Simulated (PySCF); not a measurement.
These 2 structures share the formula C5H4O3. Theory: PySCF, PBE0-D3(BJ)/def2-SVP geometry optimisation, gas phase. Energies are electronic, without zero-point or thermal terms, for one conformer each. No frequencies were run at this level. Point groups hold within 0.08 Å.

Question: Order them by energy at this level, lowest first, and give relative energies in kJ/mol.
A. `[O:1]=[C:2]([OH:3])[c:4]1[cH:5][cH:6][cH:7][o:8]1` with O1–C2–O3–H 0°, O1–C2–C4–C5 1°
B. `[O:1]=[C:2]([OH:3])[c:4]1[cH:5][cH:6][o:7][cH:8]1` with O1–C2–O3–H 0°, O1–C2–C4–C5 -179°

Answer: B (0.0), A (2.5).

Neighbours about 10 kJ/mol apart or less (O=C(O)c1ccoc1 and O=C(O)c1ccco1) can change places with a better method, another conformer or zero-point energy.

```
       SMILES      E (Eh)  E rel (kJ/mol)  dipole (D)  point group     A, B, C (MHz)
O=C(O)c1ccoc1  -417.84842             0.0        1.86           Cs  5327, 1557, 1205
O=C(O)c1ccco1  -417.84748             2.5        1.91           Cs  5292, 1643, 1254
```

Q: How do the relative energies change in single points at CAM-B3LYP/pcSseg-2 (no added dispersion term) on the same geometries?

A: 
```tsv
SMILES	PBE0-D3(BJ)/def2-SVP (kJ/mol)	CAM-B3LYP/pcSseg-2 (kJ/mol)	shift
O=C(O)c1ccoc1	0.0	0.0	0.0
O=C(O)c1ccco1	2.5	3.2	+0.7
```

Each column counts from its own lowest isomer. The order is unchanged; the largest shift is 0.7 kJ/mol.

Wall time of the runs with 12 atoms in the input: PBE0-D3(BJ)/def2-SVP geometry optimisation (2 runs), 46 to 57 s each; CAM-B3LYP/pcSseg-2 NMR shielding (2 runs), 58 to 88 s each. They ran on one thread (processor not recorded). Each time covers all that its run computed.
